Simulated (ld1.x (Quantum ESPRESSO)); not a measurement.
# Pseudopotential generation for cobalt: ultrasoft, LDA (PZ), scalar-relativistic.

The input file (ld1.x (Quantum ESPRESSO) 7.5):

```
&input
   title='Co', zed=27., rel=1, dft='PZ', iswitch=3,
   config='[Ar] 3d7.5 4s1.5 4p0',
   nld=3, rlderiv=3.20, eminld=-2.0, emaxld=5.0, deld=0.02
 /
 &inputp
   pseudotype=3, tm=.true., lloc=-1, rcloc=2.75,
   nlcc=.false.,
   which_augfun='PSQ', rmatch_augfun=1.40,
   file_pseudopw='Co.UPF', file_wfcaegen='ae.wfc', file_wfcncgen='nc.wfc', file_beta='beta', file_chi='chi', file_wfcusgen='us.wfc'
 /
6
4S  1  0   1.50   0.00  1.70  2.30  0.0
4S  1  0   0.00   4.50  1.70  2.30  0.0
4P  2  1   0.00   0.00  2.75  2.95  0.0
4P  2  1   0.00   2.90  2.75  2.95  0.0
3D  3  2   7.50   0.00  1.25  1.40  0.0
3D  3  2   0.00   0.20  1.25  1.40  0.0
 &test
   configts(1)='3d7.5 4s1.5 4p0'
 /
```

Command:

```bash
ld1.x < Co.in > Co.out
```

Output (shortened: banner, matrices, multipoles, cross overlaps and the repeated all-electron block are left out):

```
[... start of the log left out ...]
     Encl =   -6673.102642 Ry,   -3336.551321 Ha,  -90792.186726 eV
     Eh   =    1189.246114 Ry,     594.623057 Ha,   16180.517674 eV
     Exc  =    -114.019653 Ry,     -57.009827 Ha,   -1551.316412 eV

     normalization and overlap integrals

     s(1S/1S) =  1.000000  <r> =   0.0563  <r2> =    0.0043  r(max) =   0.0370
     s(2S/2S) =  1.000000  <r> =   0.2560  <r2> =    0.0774  r(max) =   0.2131
     s(2P/2P) =  1.000000  <r> =   0.2252  <r2> =    0.0623  r(max) =   0.1723
     s(3S/3S) =  1.000000  <r> =   0.7770  <r2> =    0.6983  r(max) =   0.6731
     s(3P/3P) =  1.000000  <r> =   0.8205  <r2> =    0.7967  r(max) =   0.6816
     s(3D/3D) =  1.000000  <r> =   1.1236  <r2> =    1.7550  r(max) =   0.6731
     s(4S/4S) =  1.000000  <r> =   2.9679  <r2> =   10.3115  r(max) =   2.3494
     s(4P/4P) =  1.000000  <r> =   4.5566  <r2> =   25.2208  r(max) =   3.4184

     ------------------------ End of All-electron run ------------------------

     --------------------- Generating US pseudopotential ---------------------

      Generating local potential from pseudized AE potential:
      Matching radius rcloc =   2.7500

      Local pseudo, rcloc= 2.730 Estimated cut-off energy=     3.25 Ry
      Wfc-us  4S rcutus= 2.291  Estimated cut-off energy=     8.39 Ry
      Wfc-us  4S rcutus= 2.291  Estimated cut-off energy=    19.38 Ry
      Wfc-us  4P rcutus= 2.942  Estimated cut-off energy=     8.49 Ry
      Wfc-us  4P rcutus= 2.942  Estimated cut-off energy=    18.09 Ry
      Wfc-us  3D rcutus= 1.390  Estimated cut-off energy=    59.75 Ry
      Wfc-us  3D rcutus= 1.390  Estimated cut-off energy=    65.43 Ry

 %%%%%%%%%%%%%%%%%%%%%%%%%%%%%%%%%%%%%%%%%%%%%%%%%%%%%%%%%%%%%%%%%%%%%%%%%%%%%%
     Error in routine find_q (1):
     problem finding q
 %%%%%%%%%%%%%%%%%%%%%%%%%%%%%%%%%%%%%%%%%%%%%%%%%%%%%%%%%%%%%%%%%%%%%%%%%%%%%%

     stopping ...
```

The run stopped because no Bessel wave vectors were found that match the logarithmic derivative at the chosen radius.

The run took about 0.09 s on one core of a shared server CPU.
